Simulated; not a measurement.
Input file for the program: U-r2SCAN/cc-pV(T+d)Z on AlH6N (SMILES N.[AlH3]), a point of a bond scan (R = 2.743 Å). Files ending in .json are basis or fitting sets from the Basis Set Exchange.

Input:
```yaml
crystal:
  periodic: [false, false, false]
  atoms:
    - {symbol: Al, position_ang: [-0.64629367, -0.10850671, 0.47668646]}
    - {symbol: H, position_ang: [0.06707896, -0.81536488, 1.71784195]}
    - {symbol: H, position_ang: [-1.09282390, 1.41419768, 0.65274904]}
    - {symbol: H, position_ang: [-1.52516027, -1.02710612, -0.48912127]}
    - {symbol: N, position_ang: [1.00801484, 0.16923634, -0.74348094]}
    - {symbol: H, position_ang: [0.30296870, 1.39379148, -3.09461837]}
    - {symbol: H, position_ang: [1.44479821, -0.71874870, -0.97340799]}
    - {symbol: H, position_ang: [1.70493426, 0.75017962, -0.28634659]}
basis:
  gaussian:
    orbitals: cc-pV_T+d_Z.json
hamiltonian:
  xc: {name: r2SCAN}
magnetization: {spin_polarized: true, initial_magnetization: 0}
```

Q: Give the final energy of this run.

A: -300.5869 hartree. Its determinant has ⟨S²⟩ = 0.93, a mixture of spin states.

Q: How many basis functions does it have, and what does it roughly cost on one machine?

A: 153 functions; around 24 core-seconds (rough).
